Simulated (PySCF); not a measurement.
## Isomerisation enthalpies of C6H9N

**Measured values to compare with.**

From CRC Handbook of Chemistry and Physics, for the gas at 298.15 K: enthalpy of formation of `Cc1ccc(C)[nH]1` (2,5-dimethylpyrrole) 39.8 kJ/mol; enthalpy of formation of `N#CC1CCCC1` 44.1 kJ/mol.

How close the calculation comes is told at the end.

Differences of these values give the isomerisation enthalpies. Geometries: PBE0-D3(BJ)/def2-TZVP; runs in PySCF, gas phase, with a dispersion term only where the level names one. Total electronic energies (Eh):

```
        SMILES  PBE0-D3(BJ)/def2-TZVP  B97-2/pcSseg-2  KT3/pcSseg-2  PBE0/pcSseg-2
Cc1ccc(C)[nH]1             -288.57892      -288.81118    -293.58931     -288.56945
    N#CC1CCCC1             -288.56357      -288.79492    -293.57295     -288.55204
```

Geometry of `Cc1ccc(C)[nH]1` (Å):
```
atom  x, y, z in Å
C1    -2.6509   -1.0143   -0.7178
C2    -1.3351   -0.3627   -0.5036
C3    -1.0033    0.9424   -0.2455
C4     0.4108    1.0168   -0.1353
C5     0.9128   -0.2437   -0.3325
C6     2.3065   -0.7533   -0.3300
N7    -0.1605   -1.0658   -0.5542
H8    -3.4484   -0.2821   -0.5916
H9    -2.7437   -1.4346   -1.7247
H10   -2.8298   -1.8250   -0.0037
H11   -1.7056    1.7561   -0.1485
H12    1.0007    1.8978    0.0664
H13    2.5791   -1.2113   -1.2866
H14    2.4702   -1.5013    0.4529
H15    2.9983    0.0692   -0.1495
H16   -0.0957   -2.0545   -0.7176
```

Geometry of `N#CC1CCCC1` (Å):
```
atom  x, y, z in Å
N1     2.9402    1.2396   -0.4953
C2     1.9960    0.8666    0.0462
C3     0.7917    0.3903    0.7098
C4    -0.4590    1.1590    0.2240
C5    -1.0512    0.2583   -0.8498
C6    -0.8844   -1.1315   -0.2499
C7     0.5143   -1.1049    0.3739
H8     0.9437    0.5349    1.7818
H9    -0.2217    2.1667   -0.1174
H10   -1.1583    1.2472    1.0602
H11   -2.0863    0.5078   -1.0888
H12   -0.4659    0.3435   -1.7713
H13   -1.6413   -1.2871    0.5254
H14   -0.9960   -1.9354   -0.9791
H15    1.2589   -1.4656   -0.3367
H16    0.5909   -1.7291    1.2645
```

Zero-point and thermal terms are left out, so the computed numbers are electronic energies.

**Comparison with experiment**

Relative to `Cc1ccc(C)[nH]1`, the lowest by measurement, in kJ/mol (measured: enthalpies at 298.15 K; computed: electronic energies):

```csv
SMILES,measured,PBE0-D3(BJ)/def2-TZVP,B97-2/pcSseg-2,KT3/pcSseg-2,PBE0/pcSseg-2
Cc1ccc(C)[nH]1,0.0,0.0,0.0,0.0,0.0
N#CC1CCCC1,4.3,40.3,42.7,43.0,45.7
```

Measured values: 39.8 kJ/mol (298.15 K; CRC Handbook of Chemistry and Physics) for the first row; the others come from the same table. Unsigned miss: PBE0-D3(BJ)/def2-TZVP 36.0, B97-2/pcSseg-2 38.4, KT3/pcSseg-2 38.7, PBE0/pcSseg-2 41.4 kJ/mol. One conformer stands for `N#CC1CCCC1`, not necessarily the lowest, while the measurement averages over conformers. Where a level misses, the cause wasn't examined.

Wall time of the runs with 16 atoms in the input: B97-2/pcSseg-2 NMR shielding (2 runs), 42 to 64 s each; PBE0/pcSseg-2 NMR shielding (2 runs), 44 to 70 s each; KT3/pcSseg-2 NMR shielding (2 runs), 60 to 94 s each; PBE0-D3(BJ)/def2-TZVP geometry optimisation (2 runs), 2.3 to 3.4 min each. They ran on one thread of AMD EPYC 9R45 or Arm Neoverse V1. This isn't a like-for-like benchmark. The hosts were shared with other jobs.
